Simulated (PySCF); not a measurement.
# Vertical ionisation of several complexes

Computed with PySCF 2.14.0, PBE0, def2-SVP on the ligands and scalar-relativistic core potentials on the metal (def2; Stuttgart 1997 for actinides; CRENBL for Ra), no spin-orbit coupling, vacuum. One electron is taken off at the relaxed geometry; the lower of the one or two spin states computed is given. Charges are Mulliken's.

The compounds:

```tsv
compound	state	point group	M–first ligand (Å)
Bi(CN)3	singlet	C3v	2.222
RaF2	singlet	C2v	2.298
YH3(NH3)	singlet	C3v	2.007
ReO3(CN)	singlet	C3v	1.691
Yb(OH)2	singlet	C2v	2.036
Ra(SH)2	singlet	C2, nearly planar	2.948
```

Task: Order them by vertical ionisation energy, lowest first.
A. YH3(NH3)
B. Bi(CN)3
C. ReO3(CN)
D. Ra(SH)2
E. RaF2
F. Yb(OH)2

Result: F (6.99 eV), D (7.65 eV), A (8.38 eV), E (9.90 eV), B (11.76 eV), C (12.86 eV).

Task: What are the other results?

Result: 
```
compound  ionisation energy (eV)  −ε(HOMO) (eV)  state after  change of charge on M (e)  spin on M after (e)
 Bi(CN)3                   11.76           9.90      doublet                       0.27                 0.17
    RaF2                    9.90           7.49      doublet                       0.39                 0.00
YH3(NH3)                    8.38           6.31      doublet                       0.33                 0.06
ReO3(CN)                   12.86          10.73      doublet                       0.17                -0.31
 Yb(OH)2                    6.99           4.02      doublet                       0.69                 0.91
 Ra(SH)2                    7.65           5.88      doublet                       0.33                -0.03
```

One start shape was tried for each compound. Distances are means of the shortest metal–ligand contacts. Open shells may have lower solutions than those found. Where the spin on M lies well between 0 and 1 the hole is shared, which such functionals overdo.

Cost: 19 timed runs behind this (inputs of 3 to 8 atoms) took 0.7 s to 4.9 min of wall time each (median 20 s), on 2 threads of various AMD EPYC, Arm Neoverse and Intel Xeon processors. The hosts were shared with other jobs.
